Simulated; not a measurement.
Gas-phase electronic energies from the program, PBE0-D4/def2-TZVP geometries. CBS: MP2 limit from def2 TZ/QZ plus the TZ coupled-cluster correction, frozen cores. This one scheme is used for every species. DFT in def2-TZVPP. B3LYP here is the variant with VWN-RPA as its local correlation; programs differ in this. HSE06 is defined as in plane-wave codes.

Consider the formal exchange of groups at the Al–S bond: `[AlH2][SH]` + `CBC` → `C[B](C)[AlH2]` + H₂S.

`[AlH2][SH]`:

Z-matrix (Å, degrees):
```
Al
S 1 2.181
H 1 1.579 2 116.5
H 1 1.581 2 118.9 3 -180.0
H 2 1.344 1 93.7 3 180.0
```

`CBC`:

Z-matrix (Å, degrees):
```
C
B 1 1.558
H 1 1.093 2 113.7
H 1 1.102 2 105.5 3 114.6
H 1 1.092 2 115.1 3 -128.0
C 2 1.557 1 123.5 3 143.0
H 2 1.204 1 118.3 3 -36.9
H 6 1.102 2 105.4 1 -101.6
H 6 1.093 2 113.8 1 143.8
H 6 1.093 2 115.0 1 15.7
```

`C[B](C)[AlH2]`:

```xyz
12

C     0.409   -1.273    0.845
B     0.010   -0.023   -0.012
C     0.186   -0.124   -1.567
Al   -0.748    1.758    0.907
H     0.741   -1.083    1.868
H    -0.532   -1.843    0.939
H     1.119   -1.945    0.351
H     1.198    0.277   -1.747
H    -0.485    0.482   -2.179
H     0.198   -1.151   -1.948
H    -2.298    1.941    1.252
H     0.203    2.985    1.291
```

H₂S:

Z-matrix (Å, degrees):
```
S
H 1 1.341
H 1 1.341 2 92.3
```

| level | ΔE (kcal/mol) | difference from CCSD(T)/CBS |
| --- | --- | --- |
| LDA (SPW92) | 36.4 | -2.2 |
| B3LYP-D4 | 38.2 | -0.4 |
| r2SCAN0-D4 | 39.7 | 1.1 |
| HSE06-D4 | 37.4 | -1.2 |
| B2PLYP | 39.7 | 1.1 |
| PBE-QIDH | 39.4 | 0.8 |
| revPBE | 36.7 | -1.9 |
| r2SCAN | 39.5 | 0.9 |
| HF/def2-SVP | 40.7 | 2.1 |
| CCSD/def2-SVP | 37.4 | -1.2 |
| HF/def2-TZVPP | 41.5 | 2.9 |
| SCS-MP2/def2-TZVPP | 39.8 | 1.2 |
| CCSD/def2-TZVPP | 38.3 | -0.3 |
| HF/def2-QZVPP | 41.4 | 2.8 |
| HF/CBS(def2) | 41.3 | 2.7 |
| MP2/CBS(def2) | 40.9 | 2.3 |
| CCSD(T)/CBS | 38.6 | 0 |

Largest T1 diagnostic among the species: 0.011.

At CCSD(T), def2-SVP lies −1.4 kcal/mol from the extrapolated value and def2-TZVPP −0.5 kcal/mol. Leaving LDA and LC-ωPBE aside and taking each functional with its dispersion term where it has one, the values, not all of them listed here, spread over 3.9 kcal/mol, from revPBE-D4 to r2SCAN0-D4.

CCSD(T)/CBS has its own doubt, a few kJ/mol and more with outer-core shells, so smaller differences from it don't rank the levels.

Wall-clock times of runs on species here (3 to 12 atoms): CCSD(T)/def2-SVP single point (4 runs), 0.15 to 4.9 s each; PBE-D4/def2-TZVPP single point (4 runs), 0.2 to 4 s each; HSE06-D4/def2-TZVPP single point (2 runs), 1.9 to 4.8 s each; LC-wPBE/def2-TZVPP single point, 4.2 s; MP2/def2-QZVPP single point (2 runs), 23 to 35 s each; PBE0-D4/def2-TZVP vibrational analysis (4 runs), 2.9 s to 3.7 min each. They ran on 2 threads of Arm Neoverse V1 (where recorded). Some hosts were shared, so the times are rough. The program was a development build.
